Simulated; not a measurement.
Molecule: C7H13, charge 0, multiplicity 2. It need not be the lowest isomer of its formula. 
Coordinates optimised at B3LYP-D3(BJ)/def2-TZVP:
```xyz
20

C     -1.3722    -0.2659     1.2415
C     -0.7632    -0.3160    -0.1209
C     -1.0172     0.9965    -0.8716
C     -1.3687    -1.4893    -0.9115
C      0.7763    -0.5710    -0.0126
C      1.5322     0.4782     0.7371
C      2.5013     1.2280     0.2280
H     -1.6107     0.6736     1.7203
H     -1.4898    -1.1744     1.8187
H     -2.0883     1.1648    -0.9972
H     -0.5968     1.8465    -0.3334
H     -0.5584     0.9701    -1.8625
H     -2.4443    -1.3567    -1.0371
H     -1.2024    -2.4365    -0.3940
H     -0.9151    -1.5609    -1.9028
H      0.9158    -1.5386     0.4814
H      1.1810    -0.6657    -1.0247
H      1.2443     0.6212     1.7752
H      3.0174     1.9719     0.8213
H      2.8158     1.1218    -0.8046
```
Charge 0, spin multiplicity 2.

Total electronic energies in hartree. Correlated levels leave the core frozen unless marked. UHF or UKS for open shells. Spin-orbit coupling is left out. No relativistic terms. CBS(X,Y): correlation extrapolated as X^-3; Hartree-Fock from the larger set. [CCSD(T)-MP2]/basis is that difference in the basis named.

| level | program | energy (Eh) |
|---|---|---|
| HF/cc-pVDZ | unnamed code | -272.59807 |
| r2SCAN-D3(BJ)/def2-TZVPD | unnamed code + dftd3 | -274.41901 |
| PBE0-D3(BJ)/def2-TZVP | unnamed code + dftd3 | … |
| BHLYP/def2-TZVPD | unnamed code | … |
| CAM-B3LYP-D4/def2-TZVPD | unnamed code + dftd4 | -274.43443 |
| RI-MP2/cc-pVQZ | unnamed code | -273.93731 |
| RI-MP2/CBS(cc-pVTZ,cc-pVQZ) | unnamed code | -273.9901 |
| CCSD/6-31G | unnamed code | -273.17014 |
| RI-MP2/CBS(cc-pVTZ,cc-pVQZ)+[CCSD(T)-MP2]/cc-pVTZ | unnamed code | -274.1150 |

Problem. What belongs in the gaps?

Solution. 
- PBE0-D3(BJ)/def2-TZVP, energy (Eh): -274.25629
- BHLYP/def2-TZVPD, energy (Eh): -274.40853
